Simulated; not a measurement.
Species: neutral dubnium. Configuration: [Rn] 5f14 6d0.5 7s2 7p2.5 (fractional occupations, a model configuration).

Method: scalar-relativistic Kohn-Sham, PBE, spin-unpolarised, spherical densities, finite nucleus; Fermi nuclear charge, rms radius 5.96 fm (estimated from 0.836 A^(1/3) + 0.57 fm); computed with a radial shooting solver on a logarithmic mesh with Libxc functionals.

Energy parts (eV):
part                       energy
total                 -1073432.59
kinetic                1351046.36
electron-nucleus      -2797755.54
Hartree                 389684.04
exchange-correlation    -16407.45

Orbitals (lengths in bohr, moments of r in powers of bohr):
| orbital | occ. | eigenvalue (eV) | <r^4> |
|---|---|---|---|
| 1s | 2 | -161636.7 | 9.317e-08 |
| 2s | 2 | -31907.30 | 0.00001185 |
| 2p | 6 | -25010.97 | 0.00001275 |
| 3s | 2 | -8392.498 | 0.0004179 |
| 3p | 6 | -6532.134 | 0.0005655 |
| 3d | 10 | -5241.572 | 0.0004478 |
| 4s | 2 | -2306.990 | 0.007942 |
| 4p | 6 | -1703.013 | 0.01204 |
| 4d | 10 | -1211.104 | 0.01469 |
| 4f | 14 | -730.0936 | 0.01413 |
| 5s | 2 | -558.8006 | 0.1228 |
| 5p | 6 | -362.1256 | 0.2153 |
| 5d | 10 | -189.3666 | 0.3972 |
| 6s | 2 | -91.9290 | 2.663 |
| 6p | 6 | -44.5587 | 7.061 |
| 5f | 14 | -31.5933 | 1.711 |
| 7s | 2 | -10.3022 | 125.1 |
| 6d | 0.5 | -8.3488 | 54.61 |
| 7p | 2.5 | -3.3320 | 628.4 |

The highest occupied level is 7p at -3.332 eV. The electron density at the nucleus is 2.137e+07 e/bohr^3 (large components only).

Time and hardware: the run behind this took 0.43 s of wall time on one thread (processor not recorded).
